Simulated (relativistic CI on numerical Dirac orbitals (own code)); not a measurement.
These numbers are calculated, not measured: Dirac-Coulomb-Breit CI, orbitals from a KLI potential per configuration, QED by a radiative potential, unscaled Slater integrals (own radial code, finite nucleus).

The strongest absorption lines from the ground level of an ion, among the configurations computed and to levels below about 1740 eV (vacuum wavelength in Å, gf): 7.5377 (1.9), 7.5581 (0.99), 19.128 (4.2), 19.351 (1), 19.462 (3.7), 19.465 (6.2), 25.063 (1.8), 25.101 (1.3).

(1) Which ion is it?
A. Lv LXXII
B. Ds LXVI
C. Lv LXXIV
D. Lv LXX

Results:

(1) A. Lv LXXII has 45 electrons and the ground level 4s²4p⁶4d⁹ ²D5/2; the strongest line goes to 4s²4p⁶4d⁸4f ²F°7/2. The pattern of lines fixes the number of electrons, and along that sequence the line energies rise steadily with the charge (about as its square where n changes within one kind of shell, about linearly where n is kept but much faster in heavy ions where fine structure, which grows about as Z⁴, sets the gap, and irregularly where shells cross), which fixes Z. Configurations outside the model, such as inner-shell arrays, can give stronger lines. At this charge energies of transitions that change n are usually good to better than 1 %, and those within a shell (Δn = 0) to a few per cent.

LS names give the leading component of a level, which can be under half, so a name can repeat, a term be missing and a line seem to break the LS rules.

Timing: the run behind this needed 2.3 s (wall time) on one thread of Intel Xeon Platinum 8375C (Ice Lake). The host was shared with other jobs, which can slow a run.
